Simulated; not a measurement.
C5H6Cl3NZr⁺, that is Zr(C5H4NH2)Cl3 with one electron fewer, relaxed as a doublet with UKS PBE-D4/def2-SVP, starting from the PBE-D4/def2-SVP geometry of the neutral singlet. Force threshold 0.03 eV/Å.

In the def2 sets Zr takes a core potential; there is no spin–orbit coupling.

Start:

```
atom   x (Å)   y (Å)   z (Å)
 Zr1   1.266  -0.144   0.762
  C2  -0.860  -0.456  -0.586
  N3  -1.244  -1.721  -0.978
  C4  -1.196   0.190   0.650
  C5  -0.597   1.490   0.655
  C6   0.144   1.639  -0.547
  C7   0.008   0.431  -1.305
  H8  -0.669  -2.175  -1.688
  H9  -1.554  -2.355  -0.242
 H10  -1.822  -0.236   1.443
 H11  -0.671   2.228   1.463
 H12   0.743   2.512  -0.834
 H13   0.469   0.224  -2.278
Cl14   2.647   1.463   1.827
Cl15   2.657  -1.337  -0.763
Cl16   0.681  -1.751   2.422
```

(1) Estimate the energy that the relaxation releases and the steps that it takes.

(2) Does the start keep its bonding and symmetry?

(3) Predict the relaxed structure.

Answers

(1) 8.1 kcal/mol, in 6 steps; 14 s on 2 threads of AMD EPYC 7R13 on a shared host and a share (18 GiB) of an NVIDIA H100 80GB HBM3. No frequencies were taken in this run, so the end may be a saddle point.

(2) By distances, no bond broke or formed. The bond that changes most is Zr1–C2, from 2.54 to 2.65 Å (atoms count from 1). Point group Cs at the start, Cs at the end, both within 0.05 Å.

(3) 
```
atom   x (Å)   y (Å)   z (Å)
 Zr1   1.409  -0.162   0.848
  C2  -0.811  -0.495  -0.561
  N3  -1.198  -1.719  -0.951
  C4  -1.166   0.156   0.694
  C5  -0.603   1.441   0.667
  C6   0.156   1.594  -0.566
  C7   0.064   0.403  -1.303
  H8  -0.898  -2.115  -1.847
  H9  -1.808  -2.299  -0.366
 H10  -1.815  -0.264   1.472
 H11  -0.718   2.211   1.442
 H12   0.705   2.497  -0.867
 H13   0.501   0.202  -2.289
Cl14   2.608   1.580   1.815
Cl15   2.764  -1.312  -0.670
Cl16   0.812  -1.720   2.483
```
Bond lengths: 5 × C–C 1.40 to 1.46 Å; 5 × C–Zr 2.58 to 2.65 Å; 3 × Cl–Zr 2.33 to 2.34 Å; 1 × C–N 1.34 Å; 4 × C–H 1.10 Å; 2 × H–N 1.02 Å.
